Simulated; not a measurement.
Reaction (formal exchange of groups at the Si–N bond): `N[Si](N)(N)O` + `CC(F)(S)S` → `N[Si](N)(O)F` + `CC(N)(S)S`

Gas-phase electronic energies from the program, PBE0-D4/def2-TZVP geometries. CCSD(T)/CBS is the MP2 limit (def2-TZVPP, def2-QZVPP) plus CCSD(T) − MP2 in def2-TZVPP, frozen cores. Functionals use def2-TZVPP. One conformer a species, not always the lowest.

`N[Si](N)(N)O`:

Cartesian coordinates in Å:
```
N 1.133 -0.373 1.123
Si -0.027 -0.152 -0.108
N -1.532 -0.485 0.622
N 0.389 1.388 -0.754
O -0.078 -1.165 -1.410
H 1.049 -1.148 1.759
H 2.091 -0.096 0.989
H -1.827 -0.016 1.461
H -2.308 -0.799 0.065
H 0.587 2.146 -0.121
H -0.093 1.726 -1.571
H 0.617 -1.027 -2.054
```

`CC(F)(S)S`:

```xyz
10

C     0.255    0.923    0.365
C    -0.487   -0.315   -0.074
F    -1.729   -0.300    0.524
S    -0.862   -0.345   -1.864
S     0.372   -1.856    0.313
H     1.234    0.971   -0.109
H     0.386    0.907    1.449
H    -0.324    1.806    0.089
H     0.419   -0.280   -2.256
H     0.736   -1.510    1.563
```

`N[Si](N)(O)F`:

Z-matrix (Å, degrees):
```
Si
N 1 1.695
O 1 1.637 2 119.6
N 1 1.685 2 109.0 3 -119.1
F 1 1.605 2 102.6 3 116.5
H 2 1.005 1 121.3 3 -92.7
H 2 1.005 1 121.7 3 61.7
H 3 0.958 1 116.8 2 83.1
H 4 1.004 1 122.0 2 -41.3
H 4 1.005 1 121.9 2 158.9
```

`CC(N)(S)S`:

Cartesian coordinates in Å:
```
C 1.144 0.543 0.051
C -0.202 -0.170 -0.017
N -1.350 0.707 -0.071
S -0.163 -1.179 -1.536
S -0.499 -1.168 1.488
H 1.275 1.171 -0.835
H 1.976 -0.162 0.100
H 1.174 1.175 0.940
H -1.376 1.188 -0.961
H -1.310 1.390 0.677
H -1.372 -1.732 -1.352
H 0.704 -1.763 1.515
```

| level | ΔE (kJ/mol) |
| --- | --- |
| PBE0-D4 | -104.8 |
| HF/def2-TZVPP | -111.6 |
| CCSD/def2-TZVPP | -112.3 |
| HF/def2-QZVPP | -112.7 |

What does CCSD(T)/CBS give? (Best estimate.)

The calculation gave: -112.5 kJ/mol. The listed levels differ from it by 7.7, 0.9, 0.2, -0.2 kJ/mol.

Largest T1 diagnostic among the species: 0.012.

From PBE to PBE0 (25 % exact exchange), in def2-TZVPP and without D4, ΔE moves by −6.5 kJ/mol.

CCSD(T)/CBS has its own doubt, a few kJ/mol and more with outer-core shells, so smaller differences from it don't rank the levels.

Wall-clock times of runs on species here (10 to 12 atoms): PBE0-D4/def2-TZVPP single point (4 runs), 2.4 to 4.2 s each; MP2/def2-QZVPP single point (4 runs), 17 to 32 s each; PBE0-D4/def2-TZVP relaxation (4 runs), 27 to 33 s each; PBE0-D4/def2-TZVP vibrational analysis (2 runs), 1.9 to 2.8 min each; CCSD(T)/def2-TZVPP single point (4 runs), 98 s to 4 min each. They ran on 4 threads of Arm Neoverse V1 or Intel Xeon Platinum 8259CL. The hosts were shared, and the program was a development build.
